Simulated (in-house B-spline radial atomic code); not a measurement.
# Lr39+: [Kr] 4d10 4f14 5s2 (5p1/2)2

Method: Dirac-Hartree-Fock, average of the jj configuration, Fermi nucleus of rms radius 5.94651 fm. Calculated with a B-spline radial code for spherical atoms.

Z_r = [3n² - l(l+1)]/(2<r>); Z_e = n√(-2ε); the last column is Slater's effective charge. Values are occupation-weighted means over j. An effective charge above Z reflects the relativistic contraction of the inner shells.

| shell | electrons | ε (eV) | <r> (bohr) | Z_r | Z_e | Slater |
| --- | --- | --- | --- | --- | --- | --- |
| 1s | 2 | -155550 | 0.01143 | 131.22 | 106.93 | 102.70 |
| 2s | 2 | -31691 | 0.04701 | 127.62 | 96.53 | 98.85 |
| 2p | 6 | -26155 | 0.04525 | 110.50 | 87.69 | 98.85 |
| 3s | 2 | -9346.3 | 0.1231 | 109.71 | 78.63 | 91.75 |
| 3p | 6 | -7803 | 0.1287 | 97.12 | 71.84 | 91.75 |
| 3d | 10 | -6386.5 | 0.1199 | 87.59 | 65.00 | 81.85 |
| 4s | 2 | -3497.2 | 0.2632 | 91.17 | 64.13 | 75.25 |
| 4p | 6 | -2974 | 0.2842 | 80.93 | 59.14 | 75.25 |
| 4d | 10 | -2438.8 | 0.2944 | 71.34 | 53.55 | 63.85 |
| 4f | 14 | -1963.3 | 0.2797 | 64.35 | 48.05 | 52.45 |
| 5s | 2 | -1684.9 | 0.498 | 75.30 | 55.64 | 46.75 |
| 5p | 2 | -1592.4 | 0.5045 | 72.35 | 54.09 | 46.75 |

The least bound orbital is 5p1/2 at -1592 eV, and it is also the most diffuse (<r> = 0.5045 bohr).

For the 1s electron the small component carries 16.7 % of the norm, the zero-frequency Breit interaction raises the level by 765.6 eV, self-energy by 565.1 eV, and vacuum polarisation lowers it by 169.1 eV.

Timing: the calculation behind this needed 0.86 s on one thread (processor not recorded).
